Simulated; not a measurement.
Nudged elastic band run: CH$_{7}$GaO

Input:

```yaml
crystal:
  periodic: [false, false, false]
  atoms:
    - { symbol: Ga, position_ang: [-0.01546, -0.275101, -0.000995] }
    - { symbol: O, position_ang: [-0.033421, -0.533971, 1.778716] }
    - { symbol: H, position_ang: [-0.915196, -0.557122, 2.170776] }
    - { symbol: H, position_ang: [1.439173, -0.255549, -0.552802] }
    - { symbol: C, position_ang: [-1.725583, -0.093238, -0.943872] }
    - { symbol: H, position_ang: [-2.42181, -0.897217, -0.655212] }
    - { symbol: H, position_ang: [-2.20145, 0.865418, -0.67885] }
    - { symbol: H, position_ang: [-1.59673, -0.119505, -2.036137] }
    - { symbol: H, position_ang: [0.127192, 2.659334, 0.941198] }
    - { symbol: H, position_ang: [0.120685, 2.069551, 1.421377] }
basis:
  gaussian: { orbitals: def2-SVP }
hamiltonian:
  xc: r2scan
neb:
  order_check: false
  images: 9
  f_tol: 0.03
  max_iterations: 60
  final_atoms:
    - { symbol: Ga, position_ang: [0.10783519, 0.59969373, -0.26880369] }
    - { symbol: O, position_ang: [-0.20291669, 0.06265998, 1.83385009] }
    - { symbol: H, position_ang: [-1.15962455, 0.02217834, 1.98258915] }
    - { symbol: H, position_ang: [1.37875865, -0.27288343, -0.56549274] }
    - { symbol: C, position_ang: [-1.6717132, -0.02285829, -0.87751109] }
    - { symbol: H, position_ang: [-1.84163609, -1.08771381, -0.64399062] }
    - { symbol: H, position_ang: [-2.50451153, 0.56614064, -0.45668242] }
    - { symbol: H, position_ang: [-1.74331882, 0.07124948, -1.97520615] }
    - { symbol: H, position_ang: [0.2995407, 2.14446231, 0.01230621] }
    - { symbol: H, position_ang: [0.11498633, 0.77967105, 2.40314026] }
  initial_path:
    images:
      - { positions_ang: [[-0.01546, -0.275101, -0.000995], [-0.033421, -0.533971, 1.778716], [-0.915196, -0.557122, 2.170776], [1.439173, -0.255549, -0.552802], [-1.725583, -0.093238, -0.943872], [-2.42181, -0.897217, -0.655212], [-2.20145, 0.865418, -0.67885], [-1.59673, -0.119505, -2.036137], [0.127192, 2.659334, 0.941198], [0.120685, 2.069551, 1.421377]] }
      - { positions_ang: [[-0.01229508, -0.21989886, -0.00079133], [-0.02704473, -0.42792352, 1.8509763], [-0.91437807, -0.50302044, 2.23175985], [1.42347082, -0.20369239, -0.59899404], [-1.72315705, -0.07426163, -0.95339815], [-2.39204554, -0.90373617, -0.67713381], [-2.22487033, 0.86837054, -0.68002683], [-1.57954904, -0.08460886, -2.04521155], [0.11818854, 2.4819261, 0.87168666], [0.10908048, 1.92944523, 1.4453319]] }
      - { positions_ang: [[-0.00913017, -0.16469672, -0.00058765], [-0.02066846, -0.32187603, 1.9232366], [-0.91356014, -0.44891889, 2.29274371], [1.40776864, -0.15183577, -0.64518609], [-1.72073109, -0.05528527, -0.9629243], [-2.36228107, -0.91025533, -0.69905563], [-2.24829065, 0.87132307, -0.68120366], [-1.56236807, -0.04971272, -2.0542861], [0.10918507, 2.30451821, 0.80217531], [0.09747596, 1.78933945, 1.46928681]] }
      - { positions_ang: [[-0.00596525, -0.10949458, -0.00038398], [-0.01429219, -0.21582855, 1.99549689], [-0.91274222, -0.39481733, 2.35372756], [1.39206645, -0.09997916, -0.69137813], [-1.71830514, -0.0363089, -0.97245046], [-2.33251661, -0.9167745, -0.72097744], [-2.27171098, 0.87427561, -0.68238048], [-1.54518711, -0.01481658, -2.06336064], [0.10018161, 2.12711031, 0.73266397], [0.08587143, 1.64923368, 1.49324171]] }
      - { positions_ang: [[-0.00280034, -0.05429244, -0.0001803], [-0.00791592, -0.10978107, 2.06775719], [-0.91192429, -0.34071577, 2.41471142], [1.37636427, -0.04812254, -0.73757018], [-1.71587918, -0.01733254, -0.98197661], [-2.30275215, -0.92329366, -0.74289925], [-2.2951313, 0.87722814, -0.68355731], [-1.52800615, 0.02007956, -2.07243519], [0.09117815, 1.94970241, 0.66315262], [0.07426691, 1.50912791, 1.51719661]] }
      - { positions_ang: [[0.00036458, 0.0009097, 2.337e-05], [-0.00153965, -0.00373358, 2.14001749], [-0.91110636, -0.28661422, 2.47569527], [1.36066209, 0.00373407, -0.78376222], [-1.71345323, 0.00164383, -0.99150276], [-2.27298768, -0.92981283, -0.76482106], [-2.31855163, 0.88018068, -0.68473414], [-1.51082519, 0.0549757, -2.08150974], [0.08217469, 1.77229452, 0.59364128], [0.06266239, 1.36902213, 1.54115152]] }
      - { positions_ang: [[0.0218587, 0.1206665, -0.05374204], [-0.04181506, 0.00954513, 2.07878401], [-0.96081, -0.22485571, 2.37707405], [1.3642814, -0.05158943, -0.74010833], [-1.70510522, -0.0032566, -0.96870443], [-2.18671736, -0.96139302, -0.74065497], [-2.35574361, 0.81737267, -0.6391238], [-1.55732391, 0.05823046, -2.06024902], [0.12564789, 1.84672808, 0.47737427], [0.07312718, 1.25115192, 1.71354927]] }
      - { positions_ang: [[0.04335282, 0.24042331, -0.10750745], [-0.08209047, 0.02282384, 2.01755053], [-1.01051363, -0.16309719, 2.27845282], [1.36790071, -0.10691293, -0.69645443], [-1.69675722, -0.00815702, -0.94590609], [-2.10044704, -0.99297322, -0.71648888], [-2.39293559, 0.75456467, -0.59351345], [-1.60382264, 0.06148521, -2.0389883], [0.16912109, 1.92116164, 0.36110725], [0.08359196, 1.1332817, 1.88594701]] }
      - { positions_ang: [[0.06484695, 0.36018012, -0.16127287], [-0.12236587, 0.03610256, 1.95631705], [-1.06021727, -0.10133868, 2.1798316], [1.37152003, -0.16223643, -0.65280053], [-1.68840921, -0.01305744, -0.92310776], [-2.01417673, -1.02455342, -0.6923228], [-2.43012757, 0.69175666, -0.54790311], [-1.65032137, 0.06473997, -2.01772758], [0.2125943, 1.9955952, 0.24484024], [0.09405675, 1.01541148, 2.05834476]] }
      - { positions_ang: [[0.08634107, 0.47993693, -0.21503828], [-0.16264128, 0.04938127, 1.89508357], [-1.10992091, -0.03958017, 2.08121037], [1.37513934, -0.21755993, -0.60914664], [-1.6800612, -0.01795787, -0.90030943], [-1.92790641, -1.05613362, -0.66815671], [-2.46731955, 0.62894865, -0.50229277], [-1.6968201, 0.06799472, -1.99646686], [0.2560675, 2.07002875, 0.12857323], [0.10452154, 0.89754127, 2.23074251]] }
      - { positions_ang: [[0.10783519, 0.59969373, -0.26880369], [-0.20291669, 0.06265998, 1.83385009], [-1.15962455, 0.02217834, 1.98258915], [1.37875865, -0.27288343, -0.56549274], [-1.6717132, -0.02285829, -0.87751109], [-1.84163609, -1.08771381, -0.64399062], [-2.50451153, 0.56614064, -0.45668242], [-1.74331882, 0.07124948, -1.97520615], [0.2995407, 2.14446231, 0.01230621], [0.11498633, 0.77967105, 2.40314026]] }
```

Run as:

```bash
$ dft run input.yaml --threads 4 --pin off --max-ram 5120MiB --backend cpu --events-out ev --progress --plain --runs-dir out
```

Output, in part (warnings, iteration lines, the closing report on the highest movable image, with atoms numbered from 0):

```
NEB end point (image 0): max|allowed force component| = 2.185e-2 eV/Å (the criterion of neb.relax_end_points is 1.000e-2)
NEB end point (image 10): max|allowed force component| = 2.279e-2 eV/Å (the criterion of neb.relax_end_points is 1.000e-2)
NEB iter   1: max|band force component| = 2.598e0 eV/Å  barrier→ = 1.3820 eV  barrier← = 1.5065 eV  Δτ_max = 0.2000 Å  (292 SCF iters)
NEB iter   2: max|band force component| = 2.107e0 eV/Å  barrier→ = 0.8574 eV  barrier← = 0.9820 eV  Δτ_max = 0.2000 Å  (265 SCF iters)
NEB iter   3: max|band force component| = 8.975e-1 eV/Å  barrier→ = 0.7501 eV  barrier← = 0.8746 eV  Δτ_max = 0.1512 Å  (253 SCF iters)
NEB iter   4: max|band force component| = 1.126e0 eV/Å  barrier→ = 0.6623 eV  barrier← = 0.7869 eV  Δτ_max = 0.0763 Å  (259 SCF iters)
NEB iter   5: max|band force component| = 7.070e-1 eV/Å  barrier→ = 0.6466 eV  barrier← = 0.7712 eV  CI = image 6  Δτ_max = 0.1510 Å  (255 SCF iters)
NEB iter   6: max|band force component| = 5.225e-1 eV/Å  barrier→ = 0.7205 eV  barrier← = 0.8450 eV  CI = image 6  Δτ_max = 0.1991 Å  (251 SCF iters)
NEB iter   7: max|band force component| = 1.214e0 eV/Å  barrier→ = 0.7876 eV  barrier← = 0.9121 eV  CI = image 6  Δτ_max = 0.0976 Å  (261 SCF iters)
NEB iter   8: max|band force component| = 1.528e-1 eV/Å  barrier→ = 0.7609 eV  barrier← = 0.8855 eV  CI = image 6  Δτ_max = 0.1238 Å  (258 SCF iters)
NEB iter   9: max|band force component| = 1.149e-1 eV/Å  barrier→ = 0.7587 eV  barrier← = 0.8832 eV  CI = image 6  Δτ_max = 0.0313 Å  (247 SCF iters)
NEB iter  10: max|band force component| = 6.722e-2 eV/Å  barrier→ = 0.7566 eV  barrier← = 0.8811 eV  CI = image 6  Δτ_max = 0.0214 Å  (250 SCF iters)
NEB iter  11: max|band force component| = 3.959e-2 eV/Å  barrier→ = 0.7561 eV  barrier← = 0.8806 eV  CI = image 6  Δτ_max = 0.0460 Å  (249 SCF iters)
NEB iter  12: max|band force component| = 3.725e-2 eV/Å  barrier→ = 0.7559 eV  barrier← = 0.8805 eV  CI = image 6  Δτ_max = 0.0586 Å  (263 SCF iters)
NEB iter  13: max|band force component| = 2.537e-2 eV/Å  barrier→ = 0.7558 eV  barrier← = 0.8804 eV  CI = image 6  Δτ_max = 0.0000 Å  (499 SCF iters)
Total energy: -55564.19375551 eV, -2041.9464577518 hartree
Atom 0 at     0.026611     0.126202    -0.037799 Å, force     0.004753    -0.004683    -0.008756 eV/Å
Atom 1 at    -0.080684     0.092940     1.933723 Å, force     0.000583    -0.007162     0.001403 eV/Å
Atom 2 at    -0.979282     0.007222     2.284349 Å, force    -0.001629     0.002817    -0.000823 eV/Å
Atom 3 at     1.437895    -0.349836    -0.479176 Å, force    -0.000539     0.001984     0.001972 eV/Å
Atom 4 at    -1.717445    -0.017066    -0.915519 Å, force     0.003721     0.003675    -0.008244 eV/Å
Atom 5 at    -1.983062    -1.073430    -1.083134 Å, force    -0.002003    -0.000517     0.002494 eV/Å
Atom 6 at    -2.515750     0.451096    -0.319428 Å, force    -0.000957     0.000612     0.000192 eV/Å
Atom 7 at    -1.692302     0.476424    -1.900400 Å, force    -0.003750    -0.004037     0.005843 eV/Å
Atom 8 at     0.214888     1.852849     0.578468 Å, force     0.001905     0.003268    -0.004256 eV/Å
Atom 9 at     0.066532     1.296199     1.383115 Å, force    -0.002085     0.004043     0.010175 eV/Å
Dipole moment:    -0.419959    -0.024399    -0.038582 e Å
```

The forces met the threshold. A structure lower than the first end lies on the path between it and the top, so the climb from that side starts below the end, which may itself be a saddle point or a shallow side well. A vibrational analysis at the climbing image gives one clearly imaginary mode, 1071i cm⁻¹: a first-order saddle point. The orbitals stay closed-shell, which can raise the energy where a bond breaks towards radicals; this wasn't checked here.

Final band (atoms are numbered from 1 in the order of the input):

```tsv
image	path coordinate (Å)	energy (kcal/mol)	H9–H10 (Å)	Ga1–H9 (Å)	O2–H10 (Å)
0	0.00	0.0	0.76	3.09	2.63
1	0.52	0.0	0.76	2.89	2.72
2	1.03	-0.1	0.76	2.82	2.75
3	1.55	-0.2	0.76	2.85	2.78
4	2.07	0.5	0.76	2.56	2.35
5	2.58	6.0	0.78	2.18	1.88
6	3.10	17.4	0.99	1.84	1.33
7	3.60	3.9	1.55	1.64	1.00
8	4.10	-1.4	2.14	1.59	0.97
9	4.60	-2.8	2.62	1.58	0.97
10	5.10	-2.9	2.76	1.58	0.97
```

Time of the run: 2.8 min on 4 threads of Arm Neoverse V2 (shared host), peak memory 0.14 GiB.
